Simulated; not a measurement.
Task: The dubnium ion Db13+, configuration [Rn] 5f6. All-electron calculation, scalar-relativistic Kohn-Sham, exchange-only LDA, spin-polarised, spherical densities, point nucleus; open shells are filled with parallel spins first (spin-orbit coupling, left out, can overturn this in heavy ions). Program: a radial shooting solver on a logarithmic mesh with Libxc functionals. Some entries of the table are withheld. Estimate them.

orbital  occ.  eigenvalue (eV)  <r> (bohr)
1s down     1        -162520.5     0.01100
1s up       1        -162520.5     0.01100
2s up       1        -32291.15     0.04621
2s down     1        -32291.05     0.04620
2p up       3        -25260.69     0.04522
2p down     3        -25260.58     0.04522
3s up       1        -8685.715      0.1200
3s down     1        -8684.183      0.1200
3p up       3        -6793.098      0.1279
3p down     3        -6791.451      0.1279
3d up       5        -5504.101      0.1173
3d down     5        -5502.737      0.1173
4s up       1        -2574.673      0.2566
4s down     1        -2573.536      0.2566
4p up       3        -1960.787      0.2835
4p down     3        -1959.713      0.2835
4d up       5        -1469.783      0.2925
4d down     5        -1468.583      0.2924
4f up       7        -990.4283      0.2799
4f down     7        -988.7963      0.2798
5s up       1        -816.3677      0.5106
5s down     1        -811.7248      0.5096
5p up       3        -613.0026      0.5807
5p down     3        -607.4665      0.5798
5d up       5        -435.5693      0.6513
5d down     5        -429.6812      0.6510
6s up       1        -309.3414      0.9929
6s down     1        -305.1046      0.9991
5f up       6        -266.9021      0.7629
5f down     0        -261.1862      0.7663
6p up       3              (1)       1.153
6p down     3              (2)       1.162

Result: 
(1) 6p up eigenvalue (eV): -244.6269
(2) 6p down eigenvalue (eV): -241.5945

The run behind this took 0.38 s on one thread (processor not recorded).
